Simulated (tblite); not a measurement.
Write Cartesian coordinates for InChI=1S/C5H9ClSSi/c6-8-5(4-7-8)2-1-3-5/h8H,1-4H2/t8-/m0/s1 as optimised with GFN2-xTB.

```
atom  x, y, z in Å
Cl1   -1.269    3.068   -0.399
Si2   -1.523    1.258    0.433
S3    -2.874   -0.091   -0.562
C4    -1.326   -1.085   -0.613
C5    -0.284   -0.112   -0.052
C6     0.713   -0.639    0.996
C7     1.844    0.084    0.255
C8     0.912    0.262   -0.949
H9    -1.794    1.386    1.856
H10   -1.134   -1.397   -1.638
H11   -1.461   -1.966    0.012
H12    0.538   -0.343    2.029
H13    0.813   -1.723    0.952
H14    2.753   -0.488    0.083
H15    2.104    1.033    0.721
H16    1.087   -0.482   -1.726
H17    0.893    1.250   -1.406
```

Orientation and origin are arbitrary. Atoms count from 1 in this order. Si2 (chlorine-bound silicon) has angles from 80.8° to 117.4°. Of the pairs four or more bonds apart, H10···H16 is among the closest relative to their van der Waals radii: 2.40 Å, 100 % of the sum of Bondi's values. The 4-membered ring Si2–S3–C4–C5 has internal angles of 79.8° to 102.6° (sum 359°, against 360° for a flat polygon); it is slightly puckered (a soft mode that the optimisation may not have finished), 0.04 Å rms from its mean plane, widest ring torsion 7°. The 4-membered ring C5–C6–C7–C8 has internal angles of 88.6° to 89.3°; it is puckered, 0.10 Å rms from its mean plane, widest ring torsion 14°.

Bonds between heavy atoms (Å): Cl1–Si2 2.008, Si2–S3 2.153, S3–C4 1.841, C4–C5 1.532, C5–C6 1.540, C6–C7 1.533, C7–C8 1.533, Si2–C5 1.909, C5–C8 1.542.

The geometry is computed with GFN2-xTB (gas phase).

Point group: C1 (no symmetry element, even within 0.4 Å). Its GFN2-xTB frequencies are all real (lowest 45 cm⁻¹). 2 starts were optimised and ended at 0.00 and 0.54 kcal/mol (GFN2-xTB); the lowest of these is shown.

Wall-clock times with 17 atoms in the input: GFN2-xTB harmonic vibrations run, 1.4 s; GFN2-xTB geometry optimisation, 2.5 s. They ran on one thread of Arm Neoverse N1. The times give a sense of scale, and aren't a controlled comparison. The hosts were shared, so the times are rough.
